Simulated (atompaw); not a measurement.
# Logarithmic derivatives: boron (B), PAW (atompaw)

* Element: boron (B)
* Generator: atompaw 4.2.0.5
* Type: PAW
* Functional: PBE
* Relativity: scalar-relativistic
* Frozen core: [He]
* Valence charge: 3
* Reference configuration: 2s2 2p0.5 (charge +0.5)
* Partial waves: 2s (bound): rc 3.00 bohr; 2s channel at -0.3 Ry: rc 1.45 bohr; 2p (bound): rc 3.00 bohr; 2p channel at 0.19 Ry: rc 3.00 bohr; 3d channel at 0.4 Ry: rc 2.60 bohr
* Local potential: vpsmatchnc scheme with l = 3 at 0 Ry, radius 2.25 bohr
* Core correction: smooth core density matched at 2.20 bohr
* Augmentation charge: sinc compensation charge, radius 2.55 bohr; PAW radius 3.00 bohr; waves and projectors: custom polynom2 7 10 vanderbiltortho

The phase is arctan(r·u′/u) with u = r·R(r), unwrapped; energies in Ry, scanned from -3 to 5 Ry. A pole is an energy at which the radial function vanishes at the test radius. The pseudo phase is shifted by a multiple of π to meet the all-electron one at the reference energy, and phase errors are pseudo minus all-electron; the curves can meet again beyond the range given. Levels narrower than the energy grid can be missing from the lists of poles.

Problem. For each channel, where are the poles, and over which energies does the pseudopotential scatter like the atom?

Solution.

| channel | radius (bohr) | reference energy (Ry) | poles, all-electron | poles, pseudo | unbroken range about the reference energy with phases within 0.05 rad | phase error 1 Ry above the reference energy (rad) |
| --- | --- | --- | --- | --- | --- | --- |
| s | 3.02 | -1.04 | -0.77, 3.38 | -0.77, 1.13 | below 0.4 | -0.002 |
| p | 3.02 | -0.59 | -0.29, 3.17 | -0.29, 3.72 | below 1.0 | +0.000 |
| d | 3.02 | 0.40 | 1.92 | 2.40 | below 0.9 | +0.053 |

Phases in the p channel:

| E (Ry) | all-electron | pseudo |
| --- | --- | --- |
| -3.00 | 1.361 | 1.363 |
| -2.76 | 1.349 | 1.351 |
| -2.52 | 1.336 | 1.338 |
| -2.28 | 1.319 | 1.321 |
| -2.04 | 1.298 | 1.300 |
| -1.80 | 1.270 | 1.272 |
| -1.56 | 1.230 | 1.232 |
| -1.32 | 1.164 | 1.166 |
| -1.08 | 1.033 | 1.035 |
| -0.84 | 0.602 | 0.604 |
| -0.60 | -0.946 | -0.946 |
| -0.36 | -1.505 | -1.504 |
| -0.12 | -1.675 | -1.675 |
| 0.12 | -1.780 | -1.780 |
| 0.36 | -1.880 | -1.880 |
| 0.60 | -2.012 | -2.010 |
| 0.84 | -2.238 | -2.225 |
| 1.08 | -2.721 | -2.664 |
| 1.32 | -3.549 | -3.428 |
| 1.56 | -4.104 | -4.010 |
| 1.80 | -4.353 | -4.285 |
| 2.04 | -4.482 | -4.427 |
| 2.28 | -4.561 | -4.513 |
| 2.52 | -4.616 | -4.570 |
| 2.76 | -4.657 | -4.612 |
| 3.00 | -4.691 | -4.644 |
| 3.24 | -4.721 | -4.670 |
| 3.48 | -4.748 | -4.692 |
| 3.72 | -4.774 | -4.712 |
| 3.96 | -4.802 | -4.731 |
| 4.20 | -4.833 | -4.748 |
| 4.44 | -4.870 | -4.765 |
| 4.68 | -4.918 | -4.783 |
| 4.92 | -4.986 | -4.802 |

The atompaw run behind this took 0.46 s of wall time on one thread (processor not recorded).
